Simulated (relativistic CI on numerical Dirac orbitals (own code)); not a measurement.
Method of calculation: Dirac-Coulomb-Breit CI, orbitals from a KLI potential per configuration, model QED (radiative potential, 1s self-energy scaled to tabulated hydrogen-like ionisation energies), unscaled Slater integrals (own radial code, finite nucleus).

The strongest absorption lines from the ground level of an ion, among the configurations computed and to levels below about 1210 eV (vacuum wavelength in nm, gf): 2.3203 (7.2), 2.3361 (3.8), 2.4247 (0.65), 2.4416 (3.7), 2.5683 (0.51), 2.8799 (2.1), 2.8836 (0.81), 2.9462 (0.92).

(1) Which ion is it?
A. Sg LX
B. Lv LXX
C. Rg LXV
D. Cm L

Answers

(1) A. Sg LX has 47 electrons and the ground level 4s2 4p6 4d10 4f 2F°_5/2; the strongest line goes to 4s2 4p6 4d9 4f2 2F_5/2. The pattern of lines fixes the number of electrons, and along that sequence the line energies rise steadily with the charge (about as its square where n changes within one kind of shell, about linearly where n is kept but much faster in heavy ions where fine structure, which grows about as Z⁴, sets the gap, and irregularly where shells cross), which fixes Z. Configurations outside the model, such as inner-shell arrays, can give stronger lines. At this charge energies of transitions that change n are usually good to better than 1 %, and those within a shell (Δn = 0) to a few per cent.

LS names give the leading component of a level, which can be under half, so a name can repeat, a term be missing and a line seem to break the LS rules.

The run behind this took 1.5 s (wall time) on one thread (processor not recorded).
